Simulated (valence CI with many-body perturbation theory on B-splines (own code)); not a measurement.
# Fr⁶⁶⁺ in three bases

Computed by valence CI with perturbative core correlation (CI+MBPT): three valence electrons over a frozen Dirac-Fock core [Ar], radial functions for each j: 7 s, 7 p, 8 d, 6 f, 4 g, 1 h, with the one-electron correlation potential Σ1, the two-electron term Σ2, the three-electron term Σ3, Breit, model QED; selected CI, second order for the rest, scaled by the run's own slope (own B-spline code, finite nucleus).

The last digits are not significant, and no measured levels were compared; by estimate large intervals hold to a few tenths of a per cent, small ones and those within an open d or f shell to about a per cent. The list stops below the first excitations out of the core. Only levels of the ground parity were solved; by the run's estimate the other parity begins above the list, which can be wrong where configurations are misplaced.

The reference run has the lowest level (3d3/2^3) J=3/2 and an ionisation energy of 7670.27 eV. Its largest variational space holds 4344 state functions.

Levels are named by their leading jj configuration (3d3/2^4 stands for four electrons in 3d with j = 3/2), which in mixed levels can hold well under half, so a name can repeat and another be missing. Letters in brackets count levels of one name in rising energy.

Changed runs:
A. basis 6 s, 6 p, 5 d, 5 f, 1 g
B. basis 5 s, 5 p, 4 d, 4 f

Excitation energies of the reference run in cm⁻¹, and shifts in cm⁻¹:

```
                    Level  Reference      A      B
(3d3/2^2 3d5/2) J=5/2 [a]    1195280   -255   -450
    (3d3/2^2 3d5/2) J=3/2    1254860   -147   -146
    (3d3/2^2 3d5/2) J=9/2    1284890    +85   +290
    (3d3/2^2 3d5/2) J=7/2    1294740    +31   +152
    (3d3/2^2 3d5/2) J=1/2    1308670   -0.2   +157
(3d3/2^2 3d5/2) J=5/2 [b]    1554800   +299   +703
   Ionisation energy (eV)    7670.27  -0.07  -0.11
```

Timing: 3 timed runs behind this needed 14 to 17 s of wall time each, on one thread of Arm Neoverse V1. The hosts were shared with other jobs.
